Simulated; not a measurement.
Consider the redistribution: `[F][GeH]([Cl])[I]` + `CO[SiH2]OC` → `[F][GeH2][Cl]` + `CO[SiH](I)OC`.

Isolated molecules relaxed with PBE0-D4/def2-TZVP; ΔE leaves out vibrations. CBS: MP2 limit from def2 TZ/QZ plus the TZ coupled-cluster correction, frozen cores. Elements past krypton have def2 core potentials. For Ge, I outer-core shells are correlated without core-valence functions, which leaves a few kJ/mol of doubt a bond. Scalar relativity is left out up to krypton. One conformer a species, not always the lowest.

```json
{"species": "`[F][GeH]([Cl])[I]`", "CCSD(T)/CBS(def2) energy (Eh)": "-2933.83800"}
{"species": "`CO[SiH2]OC`", "CCSD(T)/CBS(def2) energy (Eh)": "-520.40828"}
{"species": "`[F][GeH2][Cl]`", "CCSD(T)/CBS(def2) energy (Eh)": "-2636.95386"}
{"species": "`CO[SiH](I)OC`", "CCSD(T)/CBS(def2) energy (Eh)": "-817.30103"}
```

Work out ΔE.

ΔE = (-2636.95386) + (-817.30103) − (-2933.83800) − (-520.40828) = -0.00861 Eh = -22.6 kJ/mol.

Largest T1 diagnostic among the species: 0.011.

The D4 term adds −4.4 kJ/mol with B3LYP and −2.5 kJ/mol with PBE0; it sums over pairs of atoms, weighted by their polarisabilities, and B3LYP, whose exchange is more repulsive, gets the larger term. In def2-TZVPP, CCSD(T) changes the Hartree–Fock value by −3.8 kJ/mol (the triples alone add −0.4 kJ/mol) and MP2 changes it by −6.2 kJ/mol.

B3LYP here is the variant with VWN-RPA as its local correlation; programs differ in this.

Wall times of runs on species here (5 to 13 atoms): PBE0-D4/def2-TZVPP single point (4 runs), 1.9 to 5.5 s each on 2 to 4 threads, plus one NVIDIA H100 GPU for one of the runs; PBE0-D4/def2-TZVP vibrational analysis (3 runs), 28 s to 3.4 min each on 2 to 4 threads. They ran on various AMD EPYC, Arm Neoverse and Intel Xeon processors (where recorded). Some hosts and some GPUs were shared, and the program was a development build.
